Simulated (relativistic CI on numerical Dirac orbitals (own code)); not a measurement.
# Electric-dipole lines of Og XCIV

Calculated at this level of theory: Dirac-Coulomb-Breit CI, KLI orbitals optimised for each configuration, model QED (radiative potential, 1s self-energy scaled to tabulated hydrogen-like ionisation energies up to Z = 110 and extrapolated), unscaled Slater integrals (own radial code, finite nucleus).

Configurations in the expansion (outside the closed core [Ne]): 3s2.3p6.3d7, 3s2.3p5.3d8, 3s2.3p4.3d9, 3s.3p6.3d8, 3s2.3p6.3d6.4s, 3p6.3d9, 3s.3p5.3d9, 3s2.3p6.3d6.4p, 3s2.3p6.3d6.4d, 3s2.3p4.3d8.4s, 3s2.3p5.3d7.4s, 3s2.3p6.3d5.4s2, 3s2.3p6.3d6.4f, 3s2.3p4.3d8.4p, 3s2.3p5.3d7.4p, 3s2.3p6.3d6.5s. Levels of other configurations are missing.

```
λ vac (nm)                      Lower                          Upper   A (s⁻¹)        gf  Branching (%)
   0.21316     3s2.3p6.3d7 4F_9/2 [1]   3s2.3p5.3d7.4s 4D°_7/2 [174]  1.07e+14  5.81e-01           71.2
   0.21359     3s2.3p6.3d7 2D_5/2 [3]   3s2.3p5.3d7.4s 2P°_3/2 [180]  1.89e+14  5.18e-01           83.2
   0.21379     3s2.3p6.3d7 4F_9/2 [1]   3s2.3p5.3d7.4s 2F°_7/2 [171]  1.75e+14  9.60e-01           79.4
   0.21410     3s2.3p6.3d7 4F_9/2 [1]   3s2.3p5.3d7.4s 4F°_9/2 [168]  1.56e+14  1.07e+00           92.3
   0.21457     3s2.3p6.3d7 2D_5/2 [3]   3s2.3p5.3d7.4s 2D°_5/2 [177]  1.21e+14  5.03e-01           55.6
   0.21515     3s2.3p6.3d7 2D_5/2 [3]   3s2.3p5.3d7.4s 2D°_5/2 [172]  1.49e+14  6.21e-01           73.6
   0.21591     3s2.3p6.3d7 2P_3/2 [2]   3s2.3p5.3d7.4s 2D°_3/2 [159]  2.07e+14  5.77e-01           90.2
   0.21612     3s2.3p6.3d7 4F_9/2 [1]   3s2.3p5.3d7.4s 2G°_9/2 [146]  1.90e+14  1.33e+00           98.2
   0.21623     3s2.3p6.3d7 4F_9/2 [1]   3s2.3p5.3d7.4s 4D°_7/2 [143]  7.09e+13  3.98e-01           98.1
   0.21642     3s2.3p6.3d7 2D_5/2 [3]   3s2.3p5.3d7.4s 2F°_7/2 [160]  2.41e+14  1.36e+00           96.4
   0.21653     3s2.3p6.3d7 4F_9/2 [1]  3s2.3p5.3d7.4s 4G°_11/2 [136]  1.63e+14  1.38e+00           98.7
   0.21681     3s2.3p6.3d7 4F_9/2 [1]  3s2.3p5.3d7.4s 4G°_11/2 [129]  1.72e+14  1.46e+00           99.5
   0.21695     3s2.3p6.3d7 2P_3/2 [2]   3s2.3p5.3d7.4s 2D°_5/2 [148]  1.65e+14  6.98e-01           98.6
   0.23315     3s2.3p6.3d7 2D_5/2 [3]   3s2.3p6.3d6.4p 2D°_5/2 [119]  1.03e+14  5.05e-01           93.6
   0.23316     3s2.3p6.3d7 4F_7/2 [4]   3s2.3p6.3d6.4p 4G°_9/2 [196]  9.18e+13  7.48e-01           57.8
   0.23330     3s2.3p6.3d7 2D_5/2 [3]   3s2.3p6.3d6.4p 2F°_7/2 [118]  1.01e+14  6.59e-01           93.2
   0.23359     3s2.3p6.3d7 4F_9/2 [1]  3s2.3p6.3d6.4p 2H°_11/2 [107]  1.19e+14  1.17e+00           99.9
   0.23363     3s2.3p6.3d7 4F_9/2 [1]   3s2.3p6.3d6.4p 4F°_9/2 [106]  1.11e+14  9.12e-01           99.9
   0.23391    3s2.3p6.3d7 2H_11/2 [7]  3s2.3p6.3d6.4p 2H°_11/2 [200]  1.38e+14  1.36e+00           71.8
   0.23394     3s2.3p6.3d7 4F_9/2 [1]   3s2.3p6.3d6.4p 4D°_7/2 [102]  9.09e+13  5.96e-01           91.7
   0.27262    3s2.3p6.3d7 4F_5/2 [13]      3s2.3p5.3d8 2D°_5/2 [167]  1.93e+14  1.29e+00           36.1
   0.27277    3s2.3p6.3d7 2H_9/2 [15]      3s2.3p5.3d8 2F°_7/2 [170]  2.79e+14  2.49e+00           53.4
   0.27362    3s2.3p6.3d7 2G_7/2 [16]      3s2.3p5.3d8 2D°_5/2 [167]  2.59e+14  1.74e+00           48.5
   0.27420     3s2.3p6.3d7 4F_9/2 [5]       3s2.3p5.3d8 2G°_9/2 [86]  1.35e+14  1.53e+00           28.1
   0.27450     3s2.3p6.3d7 4P_3/2 [6]       3s2.3p5.3d8 2P°_3/2 [89]  1.57e+14  7.11e-01           34.2
   0.27458     3s2.3p6.3d7 4F_7/2 [4]       3s2.3p5.3d8 4D°_7/2 [84]  1.26e+14  1.14e+00           27.7
   0.27499    3s2.3p6.3d7 2H_11/2 [7]       3s2.3p5.3d8 2G°_9/2 [86]  3.01e+14  3.42e+00           62.6
   0.27506     3s2.3p6.3d7 4F_9/2 [5]       3s2.3p5.3d8 4D°_7/2 [84]  1.24e+14  1.13e+00           27.3
   0.27519    3s2.3p6.3d7 2F_7/2 [10]       3s2.3p5.3d8 2F°_5/2 [95]  2.43e+14  1.65e+00           51.1
   0.27610     3s2.3p6.3d7 4P_5/2 [8]       3s2.3p5.3d8 4D°_7/2 [84]  1.54e+14  1.40e+00           33.8
   0.27652    3s2.3p6.3d7 2H_9/2 [15]      3s2.3p5.3d8 2H°_9/2 [147]  1.83e+14  2.10e+00           82.3
   0.28698   3s2.3p5.3d8 4F°_9/2 [21]        3s.3p6.3d8 2F_7/2 [123]  1.42e+14  1.41e+00           26.6
   0.28727   3s2.3p5.3d8 2F°_7/2 [20]        3s.3p6.3d8 2D_5/2 [122]  2.63e+14  1.96e+00           48.9
   0.28741  3s2.3p5.3d8 4G°_11/2 [18]        3s.3p6.3d8 4F_9/2 [121]  3.30e+14  4.09e+00           61.1
   0.28967   3s2.3p5.3d8 4F°_9/2 [21]        3s.3p6.3d8 4F_9/2 [121]  1.55e+14  1.96e+00           28.8
   0.92027     3s2.3p6.3d7 4F_9/2 [1]       3s2.3p5.3d8 2F°_7/2 [24]  1.92e+13  1.95e+00           89.8
   0.92621     3s2.3p6.3d7 4F_7/2 [4]       3s2.3p5.3d8 2D°_5/2 [37]  9.32e+12  7.19e-01           56.5
   0.92968     3s2.3p6.3d7 4F_9/2 [5]       3s2.3p5.3d8 2G°_7/2 [38]  1.53e+13  1.58e+00           81.5
   0.93289     3s2.3p6.3d7 2D_5/2 [3]       3s2.3p5.3d8 2P°_3/2 [27]  1.44e+13  7.53e-01           72.0
   0.93499    3s2.3p6.3d7 2H_11/2 [7]       3s2.3p5.3d8 2G°_9/2 [39]  1.58e+13  2.07e+00           85.4
   0.93578   3s2.3p5.3d8 2F°_7/2 [24]        3s2.3p4.3d9 2D_5/2 [54]  2.48e+13  1.95e+00           69.2
   0.93685     3s2.3p6.3d7 4P_5/2 [8]       3s2.3p5.3d8 4S°_3/2 [40]  1.52e+13  8.01e-01           85.9
   0.94594     3s2.3p6.3d7 2D_5/2 [3]       3s2.3p5.3d8 2D°_5/2 [26]  9.89e+12  7.96e-01           84.5
   0.95140    3s2.3p6.3d7 2H_9/2 [15]       3s2.3p5.3d8 2G°_7/2 [45]  1.06e+13  1.15e+00           83.6
   0.95581     3s2.3p6.3d7 4F_9/2 [1]       3s2.3p5.3d8 4F°_9/2 [21]  9.79e+12  1.34e+00           98.5
```

Terms are leading LS components. Brackets give the number of a level in order of energy, since labels repeat. The list gives strong lines, with weight on those to low levels, without lines whose two gauges differ by over a factor of 2.5, among the lowest 200 of 2739 levels, so that lines to higher ones, which can be the strongest, are missing. Levels whose partners in the same complex of configurations lie outside the list can be far off, and so can their lines. Rates are taken at the computed energies, electric ones in the length gauge.

At this charge energies of transitions that change n are usually good to better than 1 %, and those within a shell (Δn = 0) to a few per cent.

LS names give the leading component of a level, which can be under half, so a name can repeat, a term be missing and a line seem to break the LS rules.

Time and hardware: the calculation behind this needed 2 s (wall time) on one thread (processor not recorded).
